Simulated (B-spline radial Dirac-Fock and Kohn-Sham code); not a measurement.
## EELS cross sections of the Np O2 edge

System: the free neptunium atom, configuration 1s2 2s2 2p6 3s2 3p6 3d10 4s2 4p6 4d10 4f14 5s2 5p6 5d10 5f4 6s2 6p6 6d1 7s2. The computed values come from a radial atomic solver: the first Born approximation with generalised oscillator strengths from a Dirac-Hartree-Slater potential (longitudinal and transverse terms; continuum final states only, so no white lines or fine structure). The edge is taken at 274.0 eV (tabulated value).

Edge shape dσ/dE in barn per eV:

```
E − edge (eV)  80 kV, 20 mrad  80 kV, 50 mrad  200 kV, 50 mrad
            1            29.5            48.8             29.5
            3            29.3            50.2             30.4
            6            29.5            53.5             32.5
           10            29.6            56.9             34.7
           15            28.4            57.0             34.9
           20            26.4            54.4             33.5
           30            22.5            48.4             30.3
           40            19.2            43.4             27.6
           50            16.4            39.5             25.5
           65            13.3            34.7             23.2
           80            10.8            30.7             21.3
          100            8.32            25.6             18.7
          125            6.09            19.8             15.4
          150            4.59            15.1             12.5
          200            2.84            8.96             8.37
          250            1.95            5.68             5.88
          300            1.45            3.89             4.36
```

For the first setting the maximum lies 10 eV above the edge. The intensity 300 eV above the edge is 4.9 % of the maximum.
